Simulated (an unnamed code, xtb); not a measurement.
Bond length: GFN2-xTB against PBE0 for 11 species with C–C bonds (Å; each level at its own relaxed geometries; xtb for GFN2-xTB; the unnamed code for the rest; where no basis is named, def2-TZVP; DFT functionals carry a dispersion term only where D3 is named).

| species | quantity | GFN2-xTB |
|---|---|---|
| C2H5ClSi2 (SMILES [SiH3][SiH2]C#CCl), singlet | mean C–C bond | 1.206 |
| C2H6Cl2Si (SMILES ClCC[SiH2]Cl), singlet | mean C–C bond | 1.514 |
| C2H11NSi2 (SMILES C[C@H](N)[SiH2][SiH3]), singlet | mean C–C bond | 1.524 |
| C2H10OSi2 (SMILES OCC([SiH3])[SiH3]), singlet | mean C–C bond | 1.517 |
| C2H8OSi (SMILES CC[SiH2]O), singlet | mean C–C bond | 1.525 |
| C2H8Ge2 (SMILES [GeH3]/[CH]=[CH]/[GeH3]), singlet | mean C–C bond | 1.328 |
| C2H6OSi2 (SMILES C1=C[SiH2][SiH2]O1), singlet | mean C–C bond | 1.332 |
| C2H8GaN (SMILES C[CH2][GaH][NH2]), singlet | mean C–C bond | 1.530 |
| C3H9Ga (SMILES CC[CH2][GaH2]), singlet | mean C–C bond | 1.527 |
| C2H6Ge (SMILES C=[CH][GeH3]), singlet | mean C–C bond | 1.323 |
| C2H7FSi (SMILES FCC[SiH3]), singlet | mean C–C bond | 1.513 |

### Question
Predict the sign and size of the difference between GFN2-xTB and PBE0 for these rows.

### Answer
Over these rows GFN2-xTB lies above PBE0 in 5 and below it in 6. Mean signed difference +0.000 Å (median -0.001), mean absolute 0.004 Å. Range: -0.009 (C2H6OSi2 (SMILES C1=C[SiH2][SiH2]O1), singlet) to +0.007 (C2H7FSi (SMILES FCC[SiH3]), singlet); nearest: C2H10OSi2 (SMILES OCC([SiH3])[SiH3]), singlet.

```tsv
species	quantity	GFN2-xTB	PBE	PBE0	GFN2-xTB − PBE0
C2H6OSi2 (SMILES C1=C[SiH2][SiH2]O1), singlet	mean C–C bond	1.332	1.352	1.341	-0.009
C2H5ClSi2 (SMILES [SiH3][SiH2]C#CCl), singlet	mean C–C bond	1.206	1.223	1.210	-0.004
C2H6Ge (SMILES C=[CH][GeH3]), singlet	mean C–C bond	1.323	1.337	1.328	-0.004
C2H8Ge2 (SMILES [GeH3]/[CH]=[CH]/[GeH3]), singlet	mean C–C bond	1.328	1.341	1.332	-0.003
C2H8OSi (SMILES CC[SiH2]O), singlet	mean C–C bond	1.525	1.536	1.527	-0.002
C2H10OSi2 (SMILES OCC([SiH3])[SiH3]), singlet	mean C–C bond	1.517	1.526	1.518	-0.001
C2H11NSi2 (SMILES C[C@H](N)[SiH2][SiH3]), singlet	mean C–C bond	1.524	1.530	1.521	+0.003
C2H6Cl2Si (SMILES ClCC[SiH2]Cl), singlet	mean C–C bond	1.514	1.516	1.509	+0.005
C2H8GaN (SMILES C[CH2][GaH][NH2]), singlet	mean C–C bond	1.530	1.533	1.525	+0.005
C3H9Ga (SMILES CC[CH2][GaH2]), singlet	mean C–C bond	1.527	1.531	1.522	+0.005
C2H7FSi (SMILES FCC[SiH3]), singlet	mean C–C bond	1.513	1.513	1.505	+0.007
```

PBE0 is itself an approximate functional, so these are differences between two approximations. How the rows were picked: each rests on the lowest structure that PBE0 found for a species, here main-group singlets alone whose bonds of this kind lie within 0.06 Å of each other, and only if it has the bonds drawn (isomer and cluster sets apart). 65 such values of this class stand on points that pass the checks (modes over 15 cm⁻¹, clear bonding, no singlet with degenerate open orbitals and, where defined, T1 under 0.022 for singlets or 0.03 for open shells and <S²> within 0.1 of the pure value); species with a large T1 in CCSD(T) are not taken. For 49 of them GFN2-xTB reaches like points (same bonds, angles within 12°, torsions within 30°, angle sums at three-coordinate atoms within 8°) that pass too; the other 16 are left out, so the spread may be understated. These 11, one a species, are a random draw from those not tabulated elsewhere. Differences are taken before rounding.
